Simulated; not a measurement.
Calculated with an electronic-structure code (gas phase, PBE0-D4/def2-TZVP geometries, no zero-point term in ΔE). CBS: MP2 limit from def2 TZ/QZ plus the TZ coupled-cluster correction, frozen cores. DFT in def2-TZVPP. B3LYP here is the variant with VWN-RPA as its local correlation; programs differ in this. Each species was taken in one conformer, which may not be the lowest.

Consider the cleavage of the Si–Al bond: `C[CH2][AlH][AlH][SiH3]` + `C[SiH](O)S` → `C[SiH](S)O[SiH3]` + `C[CH2][AlH][AlH2]`.

CCSD(T)/CBS gives -91.0 kJ/mol.

(1) Another level gave -59.3 kJ/mol. Which?
A. B3LYP/def2-TZVPP
B. SCS-MP2/def2-TZVPP
C. PBE0/def2-TZVPP
D. PBE/def2-TZVPP

Largest T1 diagnostic among the species: 0.012.

Results:

(1) D. PBE -59.3, B3LYP -87.4, SCS-MP2/def2-TZVPP -103.2, PBE0 -69.0 kJ/mol.

From PBE to PBE0 (25 % exact exchange), in def2-TZVPP and without D4, ΔE moves by −9.7 kJ/mol. The D4 term adds −6.3 kJ/mol with B3LYP and −3.5 kJ/mol with PBE0; it sums over pairs of atoms, weighted by their polarisabilities, and B3LYP, whose exchange is more repulsive, gets the larger term.

CCSD(T)/CBS has its own doubt, a few kJ/mol and more with outer-core shells, so smaller differences from it don't rank the levels.

Wall-clock times of runs on species here (10 to 15 atoms): PBE0-D4/def2-TZVPP single point (4 runs), 2.8 to 6.5 s each; CCSD(T)/def2-TZVPP single point (4 runs), 1.9 to 11 min each. They ran on 2 to 4 threads of various Arm Neoverse and Intel Xeon processors. The hosts were shared with other jobs. The program was a development build.
